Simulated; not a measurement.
**C4H4Mg: structure from calculated spectroscopic constants**

These gas-phase data were calculated for one isomer of C4H4Mg at PBE-D3(BJ)/def2-SVP (harmonic, unscaled wavenumbers; equilibrium rotational constants with average atomic masses):

* rotational constants: 41.1, 1.328, 1.286 GHz
* all wavenumbers above 1500 cm⁻¹: 3190, 3086, 3058, 2130, 1619, 1607
* dipole moment: 0.27 D (PBE0/def2-TZVPD)

Candidates:

(1) `C1=[CH][Mg][CH]=C1`, a singlet
(2) `C=CC#[C][MgH]`, a singlet

Task: Which candidate do the data belong to?

Result: Candidate (2). The band at 2130 cm⁻¹ lies where the C≡C stretch is expected; (1) has no mode between 2050 and 2400 cm⁻¹.

The same quantities for all candidates:

```tsv
	rotational constants (GHz)	wavenumbers above 1500 cm⁻¹	dipole (D)	E above the lowest, PBE-D3(BJ)/def2-SVP (kcal/mol)
(1)	6.048, 5.655, 2.922	3129, 3128, 3009, 2991, 1565	3.68	0.0
(2)	41.1, 1.328, 1.286	3190, 3086, 3058, 2130, 1619, 1607	0.27	0.3
```

Harmonic stretches to hydrogen usually lie a few per cent above observed fundamentals. Programs: an electronic-structure code.

Time and hardware: 6 timed runs behind this (inputs of 9 atoms) took 27 s to 3.8 min of wall time each (median 43 s), on one thread of Intel Xeon at 2.5 GHz (Skylake/Cascade Lake). The hosts were shared, so the times are rough. The program was a development build.
